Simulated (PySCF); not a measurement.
Finite-field polarisability of Re²⁺ (rhenium, charge +2)

[Xe] 4f14 5d5, high-spin 6S determinant. Computed with PySCF 2.14 in ANO-R3 (10s7p6d4f2g1h, 118 functions), with scalar relativity by spin-free X2C-1e. Frozen: [Xe] 4f14. Energy changes in a uniform field (μhartree):

```csv
axis,F (au),HF,MP2,CCSD,CCSD(T)
x,0.0044,-102.088,-103.544,-104.164,-104.317
x,0.0088,-408.563,-414.395,-416.881,-417.494
```

(1) Derive α along x at CCSD(T) from the two fields.

(2) And the mean polarisability at each level?

The basis has no added diffuse functions, which lowers α.

## Answers

(1) With ΔE = −αF²/2 − γF⁴/24, α = −(16 ΔE(F) − ΔE(2F))/(6F²) = 10.77 bohr³.

(2) HF 10.54, MP2 10.69, CCSD 10.76, CCSD(T) 10.77 bohr³.
